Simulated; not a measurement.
Someone meant to run BLYP/def2-SV(P) on AgCl (SMILES [Cl][Ag]), singlet, geometry from GFN2-xTB (such geometries of metal compounds can be far from the true shape) (core potentials on Ag).

The program was given this input:
Input:
```yaml
crystal:
  periodic: [false, false, false]
  atoms:
    - {symbol: Ag, position_ang: [-0.00000000, -0.00000000, -0.58724977]}
    - {symbol: Cl, position_ang: [0.00000000, 0.00000000, 1.62357288]}
basis:
  gaussian:
    orbitals: def2-SV_P_.json
hamiltonian:
  xc: blyp
magnetization: {spin_polarized: true, initial_magnetization: 1}
```
The basis file holds def2-SV(P) in the JSON format of the Basis Set Exchange.

The log (banner, timings and long lists left out):

```
Error: a molecule whose nuclei and cores have a total charge of 36 cannot have a net charge of 0 together with 1 unpaired electrons
```

Question: Why isn't this the intended calculation, and what should change?

Answer: initial_magnetization was given the multiplicity, not the unpaired electrons. The program stops before any SCF cycle: `Error: a molecule whose nuclei and cores have a total charge of 36 cannot have a net charge of 0 together with 1 unpaired electrons`. Mend: 0.
```diff
   xc: blyp
-magnetization: {spin_polarized: true, initial_magnetization: 1}
```
The mended run converges to -606.99581 Eh.
